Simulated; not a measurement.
Reactions of `OB[SiH3]`.

Computed with an electronic-structure code on PBE0-D4/def2-TZVP structures; ΔE is electronic, products minus reactants. CBS: MP2 limit from def2 TZ/QZ plus the TZ coupled-cluster correction, frozen cores. This one scheme is used for every species. Functionals use def2-TZVPP. B3LYP here is the variant with VWN-RPA as its local correlation; programs differ in this. No spin–orbit coupling; open shells (•) take unrestricted orbitals. def2 core potentials past Kr. For Sn outer-core shells are correlated without core-valence functions, which leaves a few kJ/mol of doubt a bond. One conformer a species, not always the lowest.

| reaction | B3LYP-D4 (eV) | HF/CBS(def2) (eV) | CCSD(T)/CBS(def2) (eV) |
| --- | --- | --- | --- |
| `OB[SiH3]` + `[NH2][AlH][CH2][SiH3]` → `[NH2][Al]([SiH3])[CH2][SiH3]` + `BO` | -0.33 | -0.29 | -0.34 |
| `OB[SiH3]` + `O[SiH2][SiH3]` → `OBO[SiH2][SiH3]` + SiH₄ | -1.77 | -1.93 | -1.73 |
| `OB[SiH3]` + `OCS` → `OBSCO` + SiH₄ | -1.17 | -1.13 | -1.15 |
| `OB[SiH3]` + `O[SiH]` → `[SiH]O[SiH3]` + `BO` | -1.24 | -1.50 | -1.21 |
| `OB[SiH3]` + `CCO` → `CCOBO` + SiH₄ | -1.77 | -1.92 | -1.74 |
| `OB[SiH3]` → `BO` + `[SiH2]` | 2.17 | 1.96 | 2.20 |
| `OB[SiH3]` + `[CH3][SnH3]` → `[SiH3]B[CH2][SnH3]` + H₂O | 1.07 | 1.32 | 0.93 |
| `OB[SiH3]` + `OCO` → `OBOCO` + SiH₄ | -1.63 | -1.78 | -1.59 |
| `OB[SiH3]` + `CN[SiH3]` → `CN([SiH3])B[SiH3]` + H₂O | -0.05 | 0.22 | -0.13 |
| `OB[SiH3]` → `[BH]O`• + `[SiH3]`• | 3.60 | 2.71 | 3.78 |

Largest T1 diagnostic: 0.016, for `[BH]O`•.

Wall times of runs on species here (3 to 15 atoms): PBE0-D4/def2-TZVPP single point (23 runs), 0.2 to 5.5 s each on 2 to 4 threads, plus one NVIDIA H100 GPU for one of the runs; PBE0-D4/def2-TZVP vibrational analysis (17 runs), 0.8 s to 3.9 min each on 2 to 4 threads. They ran on various AMD EPYC, Arm Neoverse and Intel Xeon processors (where recorded). Some hosts and some GPUs were shared with other jobs. The program was a development build.
